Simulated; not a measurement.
Problem. Name a neutral molecule of C, F and H with ideal-gas entropy at 298 K and 1 bar (rigid rotor, harmonic PBE0-D4/def2-TZVP) between 309 and 325 J/(mol·K) and HOMO–LUMO gap (B3LYP/def2-TZVPP) between 7.05 and 7.35 eV (PBE0-D4/def2-TZVP geometry).

Solution. `F/C=C/C(F)F` (323 J/(mol·K), 7.34 eV); `C/C=C/CF` (317 J/(mol·K), 7.22 eV); `C/C=C(/C)F` (318 J/(mol·K), 7.25 eV); `FC1C=CCC1` (310 J/(mol·K), 7.10 eV); `C=C(F)C(F)F` (321 J/(mol·K), 7.27 eV); `FC1=CCC1(F)F` (322 J/(mol·K), 7.15 eV). Other molecules can fit too; these were computed, each in one conformer that needn't be the lowest.

B3LYP here is the variant with VWN-RPA as its local correlation; programs differ in this.

Wall times of runs on species here: PBE0-D4/def2-TZVP vibrational analysis (6 runs), 74 s to 7.9 min each. They ran on 4 threads of various AMD EPYC, Arm Neoverse and Intel Xeon processors (where recorded). Some shared hosts; development build.
